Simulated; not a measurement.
A made-up structure of C$_{2}$H$_{5}$OSi (charge +1), singlet:

```
9
angstrom
C 0.5923 1.7709 -0.5348
O -0.1445 0.8336 -0.1531
C -0.9358 -1.6164 0.5804
Si 0.2476 -0.4655 0.0465
H 1.6475 1.5984 -0.7420
H 0.1124 2.7377 -0.6396
H 1.6187 -0.7263 -0.2149
H -1.9374 -1.3114 0.7458
H -0.6144 -2.6155 0.7290
```

It is relaxed with PBE-D4/def2-SVP and then PBE0-D4/def2-TZVP. Atoms count as bonded within 1.22 times the sum of their covalent radii (H–H: 0.88 Å). The end point is not checked to be a true minimum.

(1) Does its bonding change? (A judgement: the text doesn't fix the answer.)

Answers

(1) By the calculation: No: no bond forms or breaks.

Where it ends: The first stage lowers the energy by 3.35 eV in 9 steps. It ends as C₂H₅OSi ([CH2][O][SiH][CH2]), total charge +1:
C1  (0.563, 1.910, -0.559)
O2  (-0.048, 0.896, -0.190)
C3  (-0.950, -1.667, 0.595)
Si4  (0.381, -0.768, 0.083)
H5  (1.629, 1.876, -0.800)
H6  (-0.004, 2.839, -0.635)
H7  (1.808, -0.937, -0.212)
H8  (-1.928, -1.218, 0.722)
H9  (-0.863, -2.726, 0.812)
(Å)

Labels in which every atom is bracketed show which atoms are joined, not bond orders.

For scale, one of the runs: PBE0-D4/def2-TZVP relaxation, 160 basis functions, launched by `dft run in.yaml --threads 2 --pin off --events-out ev --progress --plain --max-ram 4352MiB`. The run took about 41 s on 2 CPU threads of an Intel Xeon (shared host).
